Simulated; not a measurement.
An input meant for CH₂AlNS⁺, that is AlH2(NCS) with one electron fewer (charge 1, doublet).

```yaml
crystal:
  periodic: [false, false, false]
  atoms:
    - {symbol: Al, position_ang: [0.656011, 1.135239, 0.000540]}
    - {symbol: H, position_ang: [2.226293, 1.050767, 0.046581]}
    - {symbol: H, position_ang: [-0.192383, 2.459476, -0.038310]}
    - {symbol: N, position_ang: [-0.239283, -0.403137, -0.016318]}
    - {symbol: C, position_ang: [-0.834629, -1.440399, -0.003922]}
    - {symbol: S, position_ang: [-1.615999, -2.801947, 0.011430]}
basis:
  gaussian: {orbitals: "6-31G*", final_grid: {core_spheres: 1, valence_spheres: 1, degree: 1}}
total_charge: 1
magnetization: {spin_polarized: true, initial_magnetization: 1}
hamiltonian: {xc: {name: wB97M-V}}
```

```sh
$ dft run in.yaml --threads 4 --pin off --events-out ev --progress --plain --max-ram 3916MiB
```

It prints (some lines left out):

```
Functional definition: wB97M-V
681 factors; integrals over basis functions are off by at most 6.3e-4 eV
184 factors; integrals over basis functions are off by at most 2.5e-5 eV
mean field evaluation 1: about -19968.8629 eV, gradient 4.6e1 eV
mean field evaluation 2: about -19956.3064 eV, gradient 6.7e1 eV
mean field evaluation 4: about -19979.5345 eV, gradient 4.8e0 eV
mean field evaluation 8: about -19980.0218 eV, gradient 3.2e-1 eV
mean field evaluation 16: about -19991.7628 eV, gradient 7.0e-1 eV
a density is far from that of the atoms, so the factors are made again for it
786 factors; integrals over basis functions are off by at most 1.2e-4 eV
190 factors; integrals over basis functions are off by at most 1.7e-5 eV
mean field evaluation 32: about -19934.3558 eV, gradient 1.0e2 eV
mean field -19991.79994390 eV, -734.6850970095 hartree, gradient 1.5e-5 eV, S^2 0.853296; 0 other end points of the search recorded, 0 dependent functions left out
reference -19991.80010723 eV, -734.6851030119 hartree; 22, 21 occupied and 50, 51 virtual orbitals, 786 factors
Total energy: -19991.80010723 eV, -734.6851030119 hartree
```

Something in this input is off. What?

The integration grid is far too coarse. Self-consistency was reached. The result belongs to that input, not to the species as meant. The charge 1 doublet is spin-contaminated (final ⟨S²⟩ up to 0.85, 0.75 for a pure state).

Cost: the run behind this (6 atoms in its input) took 12 s of wall time on 4 threads of Arm Neoverse V1. The host was shared, and the program was a development build.
